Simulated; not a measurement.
One change: `N=C[SiH2]F` becomes `B[SiH2]C=N`.

PBE0-D4/def2-TZVP geometries, multiplicity 1. Each molecule was computed in one conformer, which needn't be the lowest.

| property | `N=C[SiH2]F` |
| --- | --- |
| HOMO energy (PBE/def2-TZVPP) / eV | -6.06 |
| LUMO energy (ωB97M-V/def2-TZVPP) / eV | 1.05 |
| HOMO energy (PBE0/def2-TZVPP) / eV | -7.50 |
| size of the dipole moment (ωB97M-V/def2-TZVPP) / D | 1.97 |
| LUMO energy (B3LYP/def2-TZVPP) / eV | -1.45 |
| HOMO–LUMO gap (PBE/def2-TZVPP) / eV | 3.75 |

Q: What does the change do to each property? (An estimate is asked.)

A: The calculation gave: 
```
                                          property  `B[SiH2]C=N`  shift
                 HOMO energy (PBE/def2-TZVPP) / eV         -5.89   0.17
             LUMO energy (ωB97M-V/def2-TZVPP) / eV         -0.73  -1.78
                HOMO energy (PBE0/def2-TZVPP) / eV         -7.21   0.29
size of the dipole moment (ωB97M-V/def2-TZVPP) / D          2.00   0.03
               LUMO energy (B3LYP/def2-TZVPP) / eV         -2.89  -1.44
               HOMO–LUMO gap (PBE/def2-TZVPP) / eV          2.25  -1.50
```

With PBE0 the HOMO rises by 0.29 eV and the LUMO falls by 1.47 eV, so the gap narrows by about 1.76 eV. PBE moves the HOMO by 0.17 eV and ωB97M-V by 0.33 eV. The zero-point energy changes by 42.8 kJ/mol with +6 modes. Dipoles are sizes alone; their direction can turn.

B3LYP here is the variant with VWN-RPA as its local correlation; programs differ in this.

Positive LUMOs are unbound, so they and the gaps depend on the basis.

Wall-clock times of runs on species here (8 to 10 atoms): PBE0-D4/def2-TZVPP single point (2 runs), 2.6 to 3.1 s each; B97M-V/def2-TZVPP single point (2 runs), 10 to 11 s each; wB97M-V/def2-TZVPP single point (2 runs), 11 to 12 s each; PBE0-D4/def2-TZVP relaxation (2 runs), 30 to 77 s each; PBE0-D4/def2-TZVP vibrational analysis (2 runs), 1.8 to 2 min each. They ran on 2 threads of Arm Neoverse V1 or Arm Neoverse V2. The hosts were shared, so the times are rough. The program was a development build.
